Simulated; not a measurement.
Reactions of C₄H₁₁BO₂ (`COB(O)C(C)C`).

Computed with an electronic-structure code on PBE0-D4/def2-TZVP structures; ΔE is electronic, products minus reactants. CBS: MP2 limit from def2 TZ/QZ plus the TZ coupled-cluster correction, frozen cores. This one scheme is used for every species. Functionals use def2-TZVPP. B3LYP here is the variant with VWN-RPA as its local correlation; programs differ in this. def2 core potentials past Kr. For Br, Ge, Zr outer-core shells are correlated without core-valence functions, which leaves a few kJ/mol of doubt a bond. Scalar relativity is left out up to krypton. One conformer a species, not always the lowest.

| reaction | B3LYP-D4 (eV) | CCSD(T)/CBS(def2) (eV) |
| --- | --- | --- |
| `COB(O)C(C)C` + `BN[SiH2]O` → `BN[SiH2]OC` + `CC(C)B(O)O` | 0.02 | 0.02 |
| `COB(O)C(C)C` + `[OH][Zr]([OH])([OH])[Cl]` → `CC(C)[O][Zr]([OH])([OH])[Cl]` + `COBO` | 0.38 | 0.44 |
| `COB(O)C(C)C` + `[F][GeH]` → `C[CH](C)[Ge][F]` + `COBO` | -0.06 | -0.10 |
| `COB(O)C(C)C` + `Sc1ccccc1` → `CSc1ccccc1` + `CC(C)B(O)O` | -0.53 | -0.59 |
| `COB(O)C(C)C` + NH₃ → `COB(N)O` + propane | -1.04 | -0.98 |
| `COB(O)C(C)C` + `NCBO` → `COBCN` + `CCB(O)OC` | 0.57 | 0.65 |
| `COB(O)C(C)C` + H₂O → `COB(O)O` + propane | -1.39 | -1.31 |
| `COB(O)C(C)C` + `O[SiH](Br)O[SiH3]` → `CO[SiH](Br)O[SiH3]` + `CCB(O)OC` | 0.42 | 0.52 |

Largest T1 diagnostic: 0.016, for `[OH][Zr]([OH])([OH])[Cl]`.

Wall times of runs on species here: PBE0-D4/def2-TZVP vibrational analysis (12 runs), 0.8 s to 3.3 min each. They ran on 2 to 4 threads of various AMD EPYC, Arm Neoverse and Intel Xeon processors (where recorded), plus one NVIDIA H100 GPU for one of the runs. Some shared hosts and GPUs; development build.
